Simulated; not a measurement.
The numbers below are computed, except where a source is named.
The iridium ion Ir+, configuration [Xe] 4f14 5d7 6s1. Code: a radial shooting solver on a logarithmic mesh with Libxc functionals. Model: Dirac Kohn-Sham, PBEsol, spin-unpolarised, spherical densities, finite nucleus; open shells fill j = l - 1/2 first; Fermi nuclear charge, rms radius 5.4032 fm.

Radial electron density D(r) = 4 pi r^2 rho(r):

r (bohr),D(r) (e/bohr)
0.002188,28.71
0.002942,41.72
0.003988,58.73
0.005404,78.16
0.007266,96.15
0.009847,108.4
0.01335,109.8
0.01809,102.2
0.02432,98.07
0.03296,111.5
0.04466,135.9
0.06005,139.7
0.08138,117.4
0.1103,115.3
0.1483,131.9
0.201,103.1
0.2724,70.56
0.3662,82.70
0.4963,68.23
0.6726,33.92
0.9043,20.65
1.226,13.70
1.661,6.726
2.233,2.830
3.027,0.9604
4.102,0.2034
5.515,0.02220
7.474,0.0008029

D(r) has 4 maxima, at r = 0.0118, 0.0537, 0.149, 0.390 bohr, and minima at 0.0232, 0.0963, 0.277 bohr, inside which lie 2.03, 11.08, 29.97 electrons.

Run time: the calculation behind this took 0.2 s on one thread (processor not recorded).
